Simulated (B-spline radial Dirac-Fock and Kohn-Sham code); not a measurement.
These are calculated numbers from a B-spline atomic structure program; the model is ΔSCF Dirac-Fock with Breit, self-energy and vacuum polarisation, finite nucleus, configuration average. Free atoms and ions in their tabulated ground configurations, energies from the vacuum level.

**Question.** Order these levels by binding energy, lowest first.
A. Sm³⁺ 4d5/2
B. Tc⁴⁺ 4s
C. Ce⁵⁺ 4d3/2
D. Eu⁷⁺ 4f
E. Te 4p1/2
F. Rn⁴⁺ 5d5/2

**Answer.** F (96.08 eV), D (112.5 eV), B (134.0 eV), E (138.5 eV), A (171.3 eV), C (184.2 eV).
